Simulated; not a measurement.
`BC(F)Br`. The species carries charge 0 and has multiplicity 1.

```xyz
7

B     0.707   -0.332    0.381
C    -0.369    0.188   -0.601
F    -1.219   -0.644   -1.203
Br   -1.099    0.761    1.231
H     1.639    0.372    0.612
H     0.641   -1.467    0.735
H    -0.300    1.122   -1.155
```

Question: What are the harmonic wavenumbers in cm⁻¹ at PBE0-D4/def2-TZVP (finite differences of forces, unscaled)? (An estimate is asked.)

Answer: the program gave: 221, 283, 396, 515, 641, 793, 936, 1009, 1029, 1177, 1249, 1394, 2613, 2714, 3165.

Question: Is this a minimum?

Answer: Yes, all 15 modes are real.

Question: Give the ideal-gas thermochemistry at 298.15 K and 1 bar (rigid rotor, harmonic oscillator; point group C1, symmetry number 1).

Answer: Zero-point energy 108.5 kJ/mol; H(298) − E = 123.3 kJ/mol; entropy 302.3 J/(mol·K), of which translation 169.0, rotation 107.9, vibration 25.3; G(298) − E = 33.2 kJ/mol.

Question: And at 400, 500, 600, 800 and 1000 K?

Answer: 
```
T (K)  H − E (kJ/mol)  S (J/mol/K)  G − E (kJ/mol)
  400           131.5        325.8             1.2
  500           140.8        346.4           -32.5
  600           151.0        365.1           -68.0
  800           173.8        397.8          -144.4
 1000           198.6        425.4          -226.8
```

Wall-clock times of runs on this molecule (7 atoms): PBE0-D4/def2-TZVP relaxation, 39 s; PBE0-D4/def2-TZVP vibrational analysis, 2 min. They ran on 2 threads of Arm Neoverse V1. The hosts were shared with other jobs. The program was a development build.
